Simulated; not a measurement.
Results of a calculation; reference values are marked as such.
The moscovium ion Mc12+ is in [Rn] 5f14 6d3. Code: a radial shooting solver on a logarithmic mesh with Libxc functionals. Model: scalar-relativistic Kohn-Sham, LDA (Slater exchange, Perdew-Wang correlation), spin-polarised, spherical densities, finite nucleus; Fermi nuclear charge, rms radius of each element as measured or else 0.836 A^(1/3) + 0.57 fm. Open shells are filled with parallel spins first. One electron is removed from 6p, 6d, 5f, 6s in turn, with full relaxation. Which removal costs least, and what does each cost?

Answer. 6d 199.23 eV; 6p 272.47 eV; 5f 312.04 eV; 6s 370.65 eV. The 6d electron leaves first.

Time and hardware: 5 timed runs behind this took 0.48 to 0.53 s of wall time each (median 0.51 s), on one thread (processor not recorded).
